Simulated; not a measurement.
Values are calculated unless marked as measured or tabulated.
Species: Si XIII. Configuration: [He] (the NIST ground configuration). Code: a radial shooting solver on a logarithmic mesh with Libxc functionals. Model: non-relativistic Kohn-Sham, r2SCAN, spin-polarised, spherical densities, point nucleus; meta-GGA in the generalised Kohn-Sham scheme.

Normalised radial functions P(r) = r R(r), r in bohr:

```
   r/bohr * 1s (the largest magnitude, 2.71, reaches the edge; | marks zero)
 0.005656 |          *
 0.006127 |           *
 0.006584 |           *
 0.007132 |            *
 0.007665 |             *
 0.008303 |              *
 0.008923 |               *
 0.009666 |                 *
  0.01039 |                  *
  0.01125 |                   *
  0.01209 |                    *
   0.0131 |                      *
  0.01408 |                       *
  0.01525 |                         *
  0.01639 |                          *
  0.01775 |                            *
  0.01908 |                             *
  0.02067 |                               *
  0.02221 |                                 *
  0.02406 |                                   *
  0.02586 |                                    *
  0.02801 |                                      *
   0.0301 |                                        *
  0.03261 |                                          *
  0.03505 |                                            *
  0.03796 |                                             *
   0.0408 |                                               *
   0.0442 |                                                 *
   0.0475 |                                                  *
  0.05145 |                                                   *
  0.05529 |                                                    *
   0.0599 |                                                     *
  0.06437 |                                                      *
  0.06973 |                                                      *
  0.07494 |                                                      *
  0.08118 |                                                      *
  0.08724 |                                                     *
   0.0945 |                                                    *
   0.1016 |                                                   *
     0.11 |                                                 *
   0.1182 |                                               *
   0.1281 |                                            *
   0.1376 |                                          *
   0.1491 |                                       *
   0.1602 |                                    *
   0.1736 |                                *
   0.1865 |                             *
   0.2021 |                         *
   0.2172 |                      *
   0.2352 |                   *
   0.2528 |                *
   0.2739 |             *
   0.2943 |          *
   0.3188 |        *
   0.3426 |      *
   0.3712 |    *
   0.3989 |   *
   0.4321 |  *
```

1s: eigenvalue -2357.2 eV, 0 radial nodes, <r> = 0.110 bohr, 90 % of the charge inside 0.196 bohr.

Time and hardware: the run behind this took 0.06 s of wall time on one thread (processor not recorded).
